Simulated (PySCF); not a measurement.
C3H7NO, charge +1, doublet (typed; the unrestricted solution is spin-contaminated), geometry from GFN2-xTB (a state made from the parent by changing its charge; the spin is typed, not shown lowest). Base run: DF-HF/def2-SVP in PySCF.

PySCF was given this input:
```python
from pyscf import gto, scf

mol = gto.Mole()
mol.atom = '''
    C     1.68329532   -0.09113492    0.47107214
    N     0.30909104   -0.14608122    0.16349990
    C    -0.42617618   -1.34232541    0.28466214
    C    -0.34916912    0.93542627   -0.43101806
    O    -1.52597055    0.94316640   -0.61483085
    H     2.04633719    0.93710356    0.48465930
    H     1.87719781   -0.57056285    1.43783359
    H     2.28710937   -0.66123588   -0.25266241
    H    -1.47165484   -1.09054420    0.51899731
    H    -0.49417325   -1.88764987   -0.67172278
    H     0.02006589   -2.01902430    1.01297292
    H     0.33154470    1.75735509   -0.70422756
'''
mol.basis = 'def2-svp'
mol.charge = 1
mol.spin = 1
mol.verbose = 4
mol.build()

mf = scf.UHF(mol)
mf = mf.density_fit(auxbasis='def2-universal-jkfit')
mf.kernel()
```

Variants of this job, named by their change:

```json
[
 {"change": "base", "ΔE vs base (mEh)": "0.000", "SCF cycles": "20", "<S^2>": "0.954", "outcome": "converged"},
 {"change": "level_shift = 0.3 (with mf.max_cycle = 100)", "ΔE vs base (mEh)": "0.000", "SCF cycles": "27", "<S^2>": "0.954", "outcome": "converged"},
 {"change": "solver = newton; init_guess = 1e", "ΔE vs base (mEh)": "0.000", "SCF cycles": "-", "<S^2>": "0.954", "outcome": "converged"},
 {"change": "conv_tol = 1e-7", "ΔE vs base (mEh)": "0.000", "SCF cycles": "15", "<S^2>": "0.954", "outcome": "converged"},
 {"change": "conv_tol = 1e-6", "ΔE vs base (mEh)": "0.000", "SCF cycles": "13", "<S^2>": "0.955", "outcome": "converged"},
 {"change": "init_guess = 1e", "ΔE vs base (mEh)": "32.801", "SCF cycles": "29", "<S^2>": "0.764", "outcome": "another SCF solution"},
 {"change": "diis = off (with mf.max_cycle = 100)", "ΔE vs base (mEh)": "0.000", "SCF cycles": "56", "<S^2>": "0.954", "outcome": "converged"},
 {"change": "level_shift = 0.5 (with mf.max_cycle = 100)", "ΔE vs base (mEh)": "0.000", "SCF cycles": "31", "<S^2>": "0.954", "outcome": "converged"},
 {"change": "DIIS = ADIIS", "ΔE vs base (mEh)": "-", "SCF cycles": "50", "<S^2>": "-", "outcome": "not converged"},
 {"change": "conv_tol = 1e-11", "ΔE vs base (mEh)": "0.000", "SCF cycles": "22", "<S^2>": "0.954", "outcome": "converged"},
 {"change": "level_shift = 0.1 (with mf.max_cycle = 100)", "ΔE vs base (mEh)": "0.000", "SCF cycles": "22", "<S^2>": "0.954", "outcome": "converged"},
 {"change": "level_shift = 1.0 (with mf.max_cycle = 100)", "ΔE vs base (mEh)": "0.000", "SCF cycles": "40", "<S^2>": "0.954", "outcome": "converged"},
 {"change": "diis = off; damp = 0.6 (with mf.diis_start_cycle = 200; with mf.max_cycle = 150)", "ΔE vs base (mEh)": "0.000", "SCF cycles": "124", "<S^2>": "0.954", "outcome": "converged"}
]
```

A guess, shift, damping, solver or small numerical setting can't move a converged solution much, so rows marked as another SCF solution ended in a different state.

Open shells are given as the SCF converged; they aren't shown to be the lowest states, and a large step between rows can be another state.
